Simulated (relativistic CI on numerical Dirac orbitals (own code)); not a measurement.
**Level scheme of Ra⁵⁴⁺**

Computed by Dirac-Coulomb-Breit CI, KLI orbitals optimised for each configuration, QED by a radiative potential, unscaled Slater integrals (own radial code, finite nucleus).

Configuration list (outside the closed core [Ar] 3d10): 4s2.4p4, 4s.4p5, 4s2.4p3.4d, 4p6, 4s2.4p3.4f, 4s.4p4.4d, 4s.4p4.4f, 4s2.4p2.4d.4f, 4p5.4d, 4s.4p3.4d2, 4p5.4f, 4p4.4d2, 4p3.4d3, 4p3.4d2.4f. Double excitations out of closed p, d and f shells are left out; levels of such configurations are missing from the list, as are those of other unlisted configurations, and high levels can miss mixing partners.

The lowest level is 4s2.4p4 3P_2, with 68 % of that term; Hund's rules for 4s2.4p4 give 3P with J = 2, in agreement.

| No. | Configuration | Term | J | E (eV) | % | Next component (%) | Landé g |
| --- | --- | --- | --- | --- | --- | --- | --- |
| 1 | 4s2.4p4 | 3P | 2 | 0.000 | 68 | 32 1D | 1.334 |
| 2 | 4s2.4p4 | 1S | 0 | 13.008 | 64 | 35 3P |  |
| 3 | 4s2.4p3.4d | 3D° | 2 | 202.638 | 32 | 30 3F° | 1.045 |
| 4 | 4s2.4p3.4d | 3P° | 0 | 206.377 | 62 | 26 5D° |  |
| 5 | 4s2.4p3.4d | 3D° | 1 | 207.575 | 33 | 28 3P° | 1.108 |
| 6 | 4s2.4p3.4d | 3F° | 3 | 208.056 | 28 | 21 3G° | 1.090 |
| 7 | 4s2.4p4 | 3P | 1 | 237.768 | 99 |  | 1.494 |
| 8 | 4s2.4p4 | 1D | 2 | 243.517 | 68 | 32 3P | 1.150 |
| 9 | 4s2.4p3.4d | 3F° | 4 | 254.768 | 50 | 25 5D° | 1.253 |
| 10 | 4s2.4p3.4d | 3D° | 2 | 259.928 | 34 | 29 3P° | 1.240 |
| 11 | 4s2.4p3.4d | 3D° | 3 | 274.225 | 42 | 20 1F° | 1.204 |
| 12 | 4s2.4p3.4d | 3D° | 1 | 279.006 | 35 | 30 3P° | 1.053 |
| 13 | 4s.4p5 | 3P° | 2 | 377.526 | 91 | 3 4s2.4p3.4d 3P° | 1.481 |
| 14 | 4s.4p5 | 1P° | 1 | 394.201 | 51 | 34 3P° | 1.176 |
| 15 | 4s2.4p3.4d | 3F° | 2 | 433.896 | 44 | 29 5D° | 1.033 |
| 16 | 4s2.4p3.4d | 3D° | 1 | 433.965 | 45 | 42 5D° | 1.000 |
| 17 | 4s2.4p3.4d | 5D° | 0 | 434.700 | 54 | 25 1S° |  |
| 18 | 4s2.4p3.4d | 3G° | 3 | 439.064 | 33 | 30 3F° | 1.075 |
| 19 | 4s2.4p3.4d | 3G° | 4 | 444.239 | 50 | 37 1G° | 1.048 |
| 20 | 4s2.4p3.4d | 3F° | 2 | 452.686 | 67 | 22 1D° | 0.805 |
| 21 | 4s2.4p3.4d | 3D° | 3 | 463.665 | 41 | 23 1F° | 1.185 |
| 22 | 4s2.4p3.4d | 3P° | 2 | 465.682 | 33 | 29 3D° | 1.262 |
| 23 | 4s2.4p3.4d | 3S° | 1 | 467.789 | 36 | 34 3P° | 1.521 |
| 24 | 4s2.4p3.4d | 3D° | 1 | 478.064 | 44 | 35 1P° | 0.863 |
| 25 | 4s2.4p3.4d | 3D° | 3 | 483.613 | 53 | 25 5D° | 1.306 |
| 26 | 4s2.4p3.4d | 5D° | 4 | 484.074 | 52 | 22 3G° | 1.301 |
| 27 | 4s2.4p4 | 3P | 0 | 486.355 | 64 | 35 1S |  |
| 28 | 4s2.4p3.4d | 3F° | 4 | 491.612 | 70 | 28 1G° | 1.177 |
| 29 | 4s2.4p3.4f | 3G | 3 | 493.763 | 32 | 32 3F | 0.978 |
| 30 | 4s2.4p3.4d | 3G° | 5 | 493.995 | 99 |  | 1.192 |
| 31 | 4s2.4p3.4d | 3D° | 1 | 494.142 | 43 | 27 1P° | 0.927 |
| 32 | 4s2.4p3.4d | 1S° | 0 | 494.787 | 52 | 45 3P° |  |
| 33 | 4s2.4p3.4f | 3F | 2 | 498.995 | 39 | 22 3D | 0.909 |
| 34 | 4s2.4p3.4f | 3G | 4 | 501.202 | 29 | 20 3F | 1.089 |
| 35 | 4s2.4p3.4f | 3D | 1 | 501.968 | 56 | 25 5F | 0.474 |
| 36 | 4s2.4p3.4d | 3D° | 2 | 504.333 | 44 | 40 3P° | 1.282 |
| 37 | 4s2.4p3.4d | 1F° | 3 | 508.895 | 37 | 31 3F° | 1.118 |
| 38 | 4s2.4p3.4f | 3D | 3 | 514.595 | 33 | 32 3F | 1.158 |
| 39 | 4s2.4p3.4d | 3D° | 2 | 514.846 | 43 | 22 1D° | 1.089 |
| 40 | 4s2.4p3.4f | 3G | 5 | 514.981 | 50 | 25 5F | 1.202 |
| 41 | 4s2.4p3.4d | 3S° | 1 | 516.243 | 38 | 30 1P° | 1.324 |
| 42 | 4s2.4p3.4f | 3F | 4 | 519.187 | 45 | 26 1G | 1.120 |
| 43 | 4s2.4p3.4d | 1F° | 3 | 521.478 | 45 | 24 3D° | 1.089 |
| 44 | 4s2.4p3.4d | 3P° | 2 | 523.643 | 43 | 35 1D° | 1.249 |
| 45 | 4s2.4p3.4f | 1D | 2 | 525.613 | 27 | 27 3D | 1.027 |
| 46 | 4s.4p4.4d | 5D | 2 | 576.203 | 36 | 23 3D | 1.428 |
| 47 | 4s.4p4.4d | 5P | 1 | 578.423 | 43 | 21 5D | 1.844 |
| 48 | 4s.4p4.4d | 5D | 3 | 580.497 | 37 | 18 3D | 1.328 |
| 49 | 4s.4p4.4d | 3F | 4 | 586.157 | 35 | 30 5F | 1.241 |
| 50 | 4s.4p4.4d | 3D | 1 | 599.687 | 71 | 7 5P | 0.755 |
| 51 | 4s.4p4.4d | 3P | 0 | 604.632 | 74 | 20 5D |  |
| 52 | 4s.4p4.4d | 3D | 2 | 607.448 | 48 | 21 1D | 1.133 |
| 53 | 4s.4p4.4d | 3G | 3 | 609.951 | 31 | 29 3F | 0.997 |
| 54 | 4s.4p4.4d | 3D | 2 | 610.243 | 31 | 30 3F | 1.038 |
| 55 | 4s.4p4.4d | 3D | 1 | 611.119 | 39 | 23 3P | 0.793 |
| 56 | 4s.4p5 | 3P° | 0 | 617.981 | 87 | 5 4s2.4p3.4d 3P° |  |
| 57 | 4s.4p4.4d | 5F | 5 | 625.378 | 69 | 29 3G | 1.330 |
| 58 | 4s.4p4.4d | 3F | 4 | 626.432 | 49 | 39 5D | 1.328 |
| 59 | 4s.4p5 | 3P° | 1 | 632.504 | 54 | 36 1P° | 1.301 |
| 60 | 4s.4p4.4d | 3P | 0 | 643.329 | 66 | 29 1S |  |
| 61 | 4s.4p4.4d | 3P | 1 | 644.946 | 45 | 18 1P | 1.550 |
| 62 | 4s.4p4.4d | 3D | 3 | 648.347 | 42 | 22 3F | 1.251 |
| 63 | 4s.4p4.4d | 3D | 3 | 655.321 | 48 | 18 1F | 1.274 |
| 64 | 4s.4p4.4d | 3P | 2 | 658.415 | 31 | 21 3D | 1.317 |
| 65 | 4s.4p4.4d | 3F | 4 | 659.182 | 54 | 19 1G | 1.178 |
| 66 | 4s.4p4.4d | 1D | 2 | 666.835 | 38 | 24 3D | 1.064 |
| 67 | 4s.4p4.4d | 3D | 3 | 667.382 | 57 | 15 3F | 1.277 |
| 68 | 4s.4p4.4d | 3P | 1 | 673.994 | 34 | 30 3D | 1.027 |
| 69 | 4s.4p4.4d | 1D | 2 | 681.807 | 29 | 28 3D | 1.092 |
| 70 | 4s2.4p2.4d.4f | 3H° | 4 | 696.018 | 40 | 24 5I° | 0.826 |

Energies count from the lowest computed level; ° marks odd parity.

The mean weight of the leading LS term, summed over parents, in these 70 levels is 48 %, and that of the leading jj configuration (from the same eigenvectors) 96 %, so jj coupling describes them better and the LS labels are nominal.

At this charge energies of transitions that change n are usually good to better than 1 %, and those within a shell (Δn = 0) to a few per cent.

LS names give the leading component of a level, which can be under half, so a name can repeat, a term be missing and a line seem to break the LS rules.

Timing: the calculation behind this took 3.9 s of wall time on one thread of Arm Neoverse N1. The host was shared with other jobs.
